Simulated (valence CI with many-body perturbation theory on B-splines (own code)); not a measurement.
# Rf31+: E2, M1 decay

Computed by valence CI with perturbative core correlation (CI+MBPT): five valence electrons over a frozen Dirac-Fock core [Xe] 4f14, radial functions for each j: 7 s, 7 p, 8 d, 6 f, 4 g, 1 h, with the one-electron correlation potential Σ1, the two-electron term Σ2, the three-electron term Σ3, Breit, model QED; selected CI, second order for the rest (own B-spline code, finite nucleus).

No measured spectrum was set against this ion. As an estimate, large intervals hold to a few tenths of a per cent, small ones and those within an open d or f shell to about a per cent. Only levels of the ground parity were solved; by the run's estimate the other parity begins above the list, which can be wrong where configurations are misplaced.

Lines 1 to 50 of 120 in falling wavelength, among levels below 831730 cm⁻¹, chosen from the decays that carry over 1 % of a level's rate. Wavelengths and rates use the calculated energies. Electric multipoles are in the length gauge, E1 and E2 with the static RPA response of the core. Weak lines are less certain than strong ones. Lines between different terms over intervals too small for the method are left out, as are lines whose strength nearly cancels. Branching is blank where the lifetime is uncertain.

Levels are named by their leading jj configuration (3d3/2^4 stands for four electrons in 3d with j = 3/2), which in mixed levels can hold well under half, so a name can repeat and another be missing. Letters in brackets count levels of one name in rising energy.

| λ vac (nm) | Upper | Lower | Type | A (s⁻¹) | Branch % |
| --- | --- | --- | --- | --- | --- |
| 1494 | (5d3/2^3 5d5/2^2) J=11/2 | (5d3/2^3 5d5/2^2) J=7/2 [a] | E2 | 4.78e-07 |  |
| 1047 | (5d3/2^3 5d5/2^2) J=9/2 | (5d3/2^3 5d5/2^2) J=11/2 | M1 | 6.51e+00 | 3.2 |
| 615.4 | (5d3/2^3 5d5/2^2) J=9/2 | (5d3/2^3 5d5/2^2) J=7/2 [a] | M1 | 3.79e+01 | 18.9 |
| 494.0 | (5d3/2^3 5d5/2^2) J=5/2 [b] | (5d3/2^3 5d5/2^2) J=3/2 [a] | M1 | 5.53e+01 | 1.5 |
| 355.4 | (5d3/2^3 5d5/2^2) J=1/2 | (5d3/2^3 5d5/2^2) J=3/2 [a] | M1 | 4.33e+02 | 49.3 |
| 301.6 | (5d3/2^3 5d5/2^2) J=7/2 [b] | (5d3/2^3 5d5/2^2) J=7/2 [a] | M1 | 6.30e+01 | 2.3 |
| 207.5 | (5d3/2^3 5d5/2^2) J=3/2 [b] | (5d3/2^3 5d5/2^2) J=5/2 [b] | M1 | 1.78e+02 | 1.3 |
| 200.1 | (5d3/2^3 5d5/2^2) J=5/2 [b] | (5d3/2^3 5d5/2^2) J=5/2 [a] | M1 | 8.07e+02 | 22.3 |
| 156.0 | (5d3/2^2 5d5/2^3) J=3/2 [c] | (5d3/2^2 5d5/2^3) J=5/2 [c] | M1 | 9.71e+02 | 1.7 |
| 146.1 | (5d3/2^3 5d5/2^2) J=3/2 [b] | (5d3/2^3 5d5/2^2) J=3/2 [a] | M1 | 5.40e+02 | 4.1 |
| 104.3 | (5d3/2^2 5d5/2^3) J=5/2 [d] | (5d3/2^2 5d5/2^3) J=5/2 [b] | M1 | 1.68e+03 | 1.8 |
| 101.9 | (5d3/2^3 5d5/2^2) J=3/2 [b] | (5d3/2^3 5d5/2^2) J=5/2 [a] | M1 | 4.12e+02 | 3.1 |
| 85.13 | (5d3/2^2 5d5/2^3) J=5/2 [d] | (5d3/2^2 5d5/2^3) J=7/2 [a] | M1 | 1.74e+03 | 1.8 |
| 80.11 | (5d3/2^2 5d5/2^3) J=1/2 [a] | (5d3/2^3 5d5/2^2) J=3/2 [b] | M1 | 1.20e+04 | 5.9 |
| 76.51 | (5d3/2^2 5d5/2^3) J=3/2 [a] | (5d3/2^3 5d5/2^2) J=3/2 [b] | M1 | 6.06e+03 | 2.2 |
| 75.61 | (5d3/2^2 5d5/2^3) J=5/2 [b] | (5d3/2^3 5d5/2^2) J=3/2 [b] | M1 | 6.84e+03 | 4.4 |
| 69.43 | (5d3/2 5d5/2^4) J=11/2 | (5d3/2^2 5d5/2^3) J=9/2 [c] | M1 | 2.48e+03 | 1.1 |
| 65.23 | (5d3/2^2 5d5/2^3) J=5/2 [c] | (5d3/2^3 5d5/2^2) J=3/2 [b] | M1 | 3.72e+04 | 19.4 |
| 63.89 | (5d3/2^2 5d5/2^3) J=9/2 [a] | (5d3/2^3 5d5/2^2) J=7/2 [b] | M1 | 1.49e+04 | 13.6 |
| 62.96 | (5d3/2^2 5d5/2^3) J=7/2 [a] | (5d3/2^3 5d5/2^2) J=5/2 [b] | M1 | 2.60e+04 | 15.9 |
| 62.91 | (5d3/2^2 5d5/2^3) J=5/2 [a] | (5d3/2^3 5d5/2^2) J=3/2 [a] | M1 | 6.80e+03 | 2.4 |
| 61.60 | (5d3/2^2 5d5/2^3) J=5/2 [a] | (5d3/2^3 5d5/2^2) J=7/2 [a] | M1 | 1.79e+04 | 6.2 |
| 61.22 | (5d3/2 5d5/2^4) J=3/2 [a] | (5d3/2^2 5d5/2^3) J=1/2 [b] | M1 | 6.32e+03 | 1.7 |
| 60.76 | (5d3/2^3 5d5/2^2) J=5/2 [a] | (5d3/2^4 5d5/2) J=5/2 | M1 | 1.42e+05 | 100.0 |
| 60.56 | (5d3/2^2 5d5/2^3) J=1/2 [a] | (5d3/2^3 5d5/2^2) J=1/2 | M1 | 5.49e+04 | 26.9 |
| 60.17 | (5d3/2^2 5d5/2^3) J=7/2 [a] | (5d3/2^3 5d5/2^2) J=9/2 | M1 | 3.64e+04 | 22.3 |
| 59.78 | (5d3/2^2 5d5/2^3) J=1/2 [b] | (5d3/2^3 5d5/2^2) J=3/2 [b] | M1 | 4.54e+03 | 3.3 |
| 58.59 | (5d3/2^2 5d5/2^3) J=11/2 | (5d3/2^3 5d5/2^2) J=9/2 | M1 | 1.61e+04 | 14.7 |
| 58.51 | (5d3/2^2 5d5/2^3) J=5/2 [b] | (5d3/2^3 5d5/2^2) J=7/2 [b] | M1 | 1.71e+04 | 11.0 |
| 58.48 | (5d3/2^2 5d5/2^3) J=3/2 [a] | (5d3/2^3 5d5/2^2) J=1/2 | M1 | 1.35e+04 | 4.9 |
| 58.04 | (5d3/2 5d5/2^4) J=7/2 [a] | (5d3/2^2 5d5/2^3) J=5/2 [c] | M1 | 2.73e+04 | 9.1 |
| 57.66 | (5d3/2^2 5d5/2^3) J=9/2 [a] | (5d3/2^3 5d5/2^2) J=9/2 | M1 | 1.36e+03 | 1.2 |
| 57.52 | (5d3/2 5d5/2^4) J=5/2 [a] | (5d3/2^2 5d5/2^3) J=3/2 [a] | M1 | 3.19e+04 | 7.3 |
| 57.25 | (5d3/2 5d5/2^4) J=9/2 | (5d3/2^2 5d5/2^3) J=7/2 [c] | M1 | 2.16e+04 | 10.1 |
| 56.40 | (5d3/2 5d5/2^4) J=3/2 [a] | (5d3/2^2 5d5/2^3) J=5/2 [c] | M1 | 2.90e+04 | 7.8 |
| 56.03 | (5d3/2 5d5/2^4) J=7/2 [a] | (5d3/2^2 5d5/2^3) J=9/2 [b] | M1 | 2.44e+04 | 8.1 |
| 55.90 | (5d3/2^2 5d5/2^3) J=3/2 [a] | (5d3/2^3 5d5/2^2) J=5/2 [b] | M1 | 4.80e+04 | 17.3 |
| 55.49 | (5d3/2^2 5d5/2^3) J=11/2 | (5d3/2^3 5d5/2^2) J=11/2 | M1 | 9.39e+04 | 85.3 |
| 55.42 | (5d3/2^2 5d5/2^3) J=5/2 [b] | (5d3/2^3 5d5/2^2) J=5/2 [b] | M1 | 5.57e+04 | 35.8 |
| 54.81 | (5d3/2^2 5d5/2^3) J=7/2 [a] | (5d3/2^3 5d5/2^2) J=7/2 [a] | M1 | 5.93e+04 | 36.2 |
| 54.65 | (5d3/2^2 5d5/2^3) J=9/2 [a] | (5d3/2^3 5d5/2^2) J=11/2 | M1 | 3.63e+04 | 33.1 |
| 53.91 | (5d3/2 5d5/2^4) J=11/2 | (5d3/2^2 5d5/2^3) J=9/2 [b] | M1 | 2.18e+04 | 9.3 |
| 53.83 | (5d3/2^2 5d5/2^3) J=9/2 [b] | (5d3/2^3 5d5/2^2) J=7/2 [b] | M1 | 1.63e+04 | 9.0 |
| 53.00 | (5d3/2^2 5d5/2^3) J=5/2 [a] | (5d3/2^3 5d5/2^2) J=5/2 [a] | M1 | 2.62e+05 | 91.1 |
| 52.77 | (5d3/2^2 5d5/2^3) J=7/2 [b] | (5d3/2^3 5d5/2^2) J=7/2 [b] | M1 | 1.88e+04 | 33.7 |
| 52.72 | (5d3/2^2 5d5/2^3) J=9/2 [a] | (5d3/2^3 5d5/2^2) J=7/2 [a] | M1 | 5.68e+04 | 51.7 |
| 52.38 | (5d3/2^3 5d5/2^2) J=7/2 [a] | (5d3/2^4 5d5/2) J=5/2 | M1 | 6.76e+04 | 99.5 |
| 52.09 | (5d3/2^2 5d5/2^3) J=5/2 [c] | (5d3/2^3 5d5/2^2) J=7/2 [b] | M1 | 5.46e+04 | 28.6 |
| 51.74 | (5d3/2^2 5d5/2^3) J=1/2 [a] | (5d3/2^3 5d5/2^2) J=3/2 [a] | M1 | 1.37e+05 | 67.1 |
| 51.72 | (5d3/2 5d5/2^4) J=7/2 [a] | (5d3/2^2 5d5/2^3) J=5/2 [b] | M1 | 4.82e+04 | 16.0 |

Cost: the calculation behind this took 5.6 min (wall time) on one thread of Arm Neoverse V1. The host was shared with other jobs.
